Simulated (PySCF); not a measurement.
## $^{17}$O chemical shifts

[PySCF 2.14.0 with density-fitted response routines: structure optimised with GFN2-xTB; shieldings: GIAO PBE0/pcSseg-1; isolated molecule; averaged over atoms made equivalent by symmetry, fast rotation or ring inversion; no relativistic terms; a single conformation]

Shieldings were converted by a linear fit to measured shifts: $^{17}$O (scatter 10.7 ppm rms, 12.2 ppm with the 3 outliers that the fit left out vs liquid water, solution or neat liquid). Occasional misses reach two or three times the rms, and more in compound classes unlike the fitted ones.

**Question.** Give the $^{17}$O shifts of `CC(=O)OCO[SiH3]`, `CO[SiH2]OC[SiH2][SiH3]`, `O[SiH]1OCCCO1`, `C=C[C@@H]1CO1`, `FC1=C(CC(F)(F)F)[C@H](F)C=CO1`.

**Answer.** 
```tsv
compound	environment	δ (ppm)
[CH3:1][C:2](=[O:3])[O:4][CH2:5][O:6][SiH3:7]	O3: ester carbonyl oxygen	360.6
[CH3:1][C:2](=[O:3])[O:4][CH2:5][O:6][SiH3:7]	O4: ester alkoxy oxygen	196.0
[CH3:1][C:2](=[O:3])[O:4][CH2:5][O:6][SiH3:7]	O6: oxygen bonded to C, Si	6.8
[CH3:1][O:2][SiH2:3][O:4][CH2:5][SiH2:6][SiH3:7]	O2: oxygen bonded to C, Si	-16.9
[CH3:1][O:2][SiH2:3][O:4][CH2:5][SiH2:6][SiH3:7]	O4: oxygen bonded to C, Si	-29.7
[OH:1][SiH:2]1[O:3][CH2:4][CH2:5][CH2:6][O:7]1	O3/7: oxygen bonded to C, Si, in a 6-membered ring (×2)	17.3
[OH:1][SiH:2]1[O:3][CH2:4][CH2:5][CH2:6][O:7]1	O1: oxygen bonded to Si, H	9.1
C=C[C@@H]1CO1	ether oxygen	-15.0
FC1=C(CC(F)(F)F)[C@H](F)C=CO1	ether oxygen	144.7
```

Timing: 5 timed runs behind this (PBE0/pcSseg-1 NMR shielding; inputs of 11 to 19 atoms) took 9.9 s to 2 min of wall time each (median 35 s), on one thread of various AMD EPYC, Arm Neoverse and Intel Xeon processors (where recorded). Some hosts were shared with other jobs.
